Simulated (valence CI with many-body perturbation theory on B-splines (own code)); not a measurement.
Level structure of At XIV

Computed by configuration interaction combined with many-body perturbation theory (CI+MBPT): four valence electrons over a frozen Dirac-Fock core [Xe] 4f14, a basis of 7 s, 7 p, 8 d, 6 f, 4 g, 1 h functions for each j, with the one-electron correlation potential Σ1, the two-electron term Σ2, the three-electron term Σ3, Breit, model QED; selected CI, second order for the rest, scaled by the run's own slope (own B-spline code, finite nucleus).

No measured levels were compared; by estimate terms of the open shell hold to 2 to 4 % of their energy, and close levels can change places. Excitations out of the core, of the other parity, are not computed and may begin above about 57.8 eV (a cautious bound); beyond it only levels of the ground parity were kept, without lifetimes.

Levels 46 to 72 of 72, with energies above the lowest level, (5d3/2^4) J=0. "Leading %" is the weight of the configuration and term that name the level; weights of strongly mixed levels are sums over their largest components and can fall short. In the jj column 3d3/2^4 stands for four electrons in 3d with j = 3/2.

| No. | Configuration | Term | J | E (eV) | Leading % | g | Leading jj |
| --- | --- | --- | --- | --- | --- | --- | --- |
| 46 | 5d³6s | ³P | 0 | 68.396 | 99 |  | 5d3/2^2 5d5/2 6s (99 %) |
| 47 | 5d³6s | ⁵P | 3 | 70.032 | 72 | 1.547 | 5d3/2^2 5d5/2 6s (64 %) |
| 48 | 5d³6s | ⁵F | 4 | 71.078 | 39 | 1.168 | 5d3/2 5d5/2^2 6s (83 %) |
| 49 | 5d³6s | ⁵F | 5 | 71.446 | 50 | 1.215 | 5d3/2 5d5/2^2 6s (84 %) |
| 50 | 5d³6s | ³P | 2 | 71.455 | 41 | 1.225 | 5d3/2^2 5d5/2 6s (79 %) |
| 51 | 5d³6s | ³F | 3 | 71.629 | 45 | 0.985 | 5d3/2 5d5/2^2 6s (94 %) |
| 52 | 5d³6s | ³F | 4 | 72.510 | 52 | 1.059 | 5d3/2 5d5/2^2 6s (97 %) |
| 53 | 5d³6s | ³D | 2 | 72.561 | 36 | 1.334 | 5d3/2 5d5/2^2 6s (94 %) |
| 54 | 5d³6s | ³P | 1 | 72.662 | 42 | 1.489 | 5d3/2 5d5/2^2 6s (95 %) |
| 55 | 5d³6s | ³H | 6 | 73.265 | 99 | 1.166 | 5d3/2 5d5/2^2 6s (99 %) |
| 56 | 5d³6s | ³P | 1 | 73.387 | 54 | 1.150 | 5d3/2 5d5/2^2 6s (95 %) |
| 57 | 5d³6s | ³P | 0 | 73.673 | 99 |  | 5d3/2 5d5/2^2 6s (99 %) |
| 58 | 5d³6s | ³D | 3 | 73.685 | 58 | 1.276 | 5d3/2 5d5/2^2 6s (69 %) |
| 59 | 5d³6s | ¹H | 5 | 74.031 | 62 | 1.020 | 5d3/2 5d5/2^2 6s (97 %) |
| 60 | 5d³6s | ³F | 2 | 74.294 | 30 | 1.061 | 5d3/2 5d5/2^2 6s (81 %) |
| 61 | 5d³6s | ³F | 3 | 74.423 | 46 | 1.229 | 5d3/2 5d5/2^2 6s (92 %) |
| 62 | 5d³6s | ³F | 4 | 74.884 | 84 | 1.217 | 5d3/2 5d5/2^2 6s (96 %) |
| 63 | 5d³6s | ¹D | 2 | 75.034 | 34 | 1.000 | 5d3/2 5d5/2^2 6s (94 %) |
| 64 | 5d³6s | ¹F | 3 | 75.609 | 70 | 1.016 | 5d3/2 5d5/2^2 6s (90 %) |
| 65 | 5d³6s | ³G | 5 | 76.996 | 55 | 1.198 | 5d5/2^3 6s (89 %) |
| 66 | 5d³6s | ³P | 2 | 77.385 | 44 | 1.302 | 5d3/2 5d5/2^2 6s (54 %) |
| 67 | 5d³6s | ³D | 1 | 77.633 | 51 | 0.813 | 5d3/2 5d5/2^2 6s (71 %) |
| 68 | 5d³6s | ¹G | 4 | 77.888 | 35 | 1.069 | 5d5/2^3 6s (96 %) |
| 69 | 5d³6s | ³D | 1 | 80.180 | 67 | 0.744 | 5d5/2^3 6s (70 %) |
| 70 | 5d³6s | ³D | 2 | 80.230 | 52 | 1.181 | 5d5/2^3 6s (56 %) |
| 71 | 5d³6s | ³D | 3 | 81.407 | 66 | 1.284 | 5d5/2^3 6s (87 %) |
| 72 | 5d³6s | ¹D | 2 | 82.090 | 54 | 1.024 | 5d5/2^3 6s (86 %) |

The run behind this took 5.4 min of wall time on one thread of Intel Xeon at 2.3 GHz. The host was shared with other jobs.
